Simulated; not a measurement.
Isolated molecules relaxed with PBE0-D4/def2-TZVP; ΔE leaves out vibrations. CCSD(T)/CBS is the MP2 limit (def2-TZVPP, def2-QZVPP) plus CCSD(T) − MP2 in def2-TZVPP, frozen cores. This one scheme is used for every species. Functionals use def2-TZVPP. B3LYP here is the variant with VWN-RPA as its local correlation; programs differ in this. Each species was taken in one conformer, which may not be the lowest.

Reaction (substitution at a C–C bond): `CC(O)O[SiH3]` + NH₃ → `NC(O)O[SiH3]` + CH₄

```csv
level,ΔE (kcal/mol),difference from CCSD(T)/CBS
PBE0-D4,-2.1,-1.3
B3LYP-D4,-2.1,-1.3
B2PLYP,-2.1,-1.3
PBE0,-2.3,-1.5
B3LYP,-2.4,-1.6
HF/def2-TZVPP,-3.0,-2.2
MP2/def2-TZVPP,-1.4,-0.6
MP2/def2-QZVPP,-0.9,-0.1
SCS-MP2/def2-QZVPP,-1.0,-0.2
HF/CBS(def2),-2.6,-1.8
CCSD(T)/CBS,-0.8,0
```

Largest T1 diagnostic among the species: 0.011.

In def2-TZVPP, CCSD(T) changes the Hartree–Fock value by +1.3 kcal/mol (the triples alone add +0.0 kcal/mol) and MP2 changes it by +1.5 kcal/mol.

CCSD(T)/CBS has its own doubt, a few kJ/mol and more with outer-core shells, so smaller differences from it don't rank the levels.

Wall times of runs on species here (4 to 13 atoms): PBE0-D4/def2-TZVPP single point (4 runs), 0.25 to 3 s each; CCSD(T)/def2-TZVPP single point (4 runs), 0.55 s to 3.7 min each. They ran on 2 to 4 threads of AMD EPYC 7R13 or Arm Neoverse V2 (where recorded). Some hosts were shared, so the times are rough. The program was a development build.
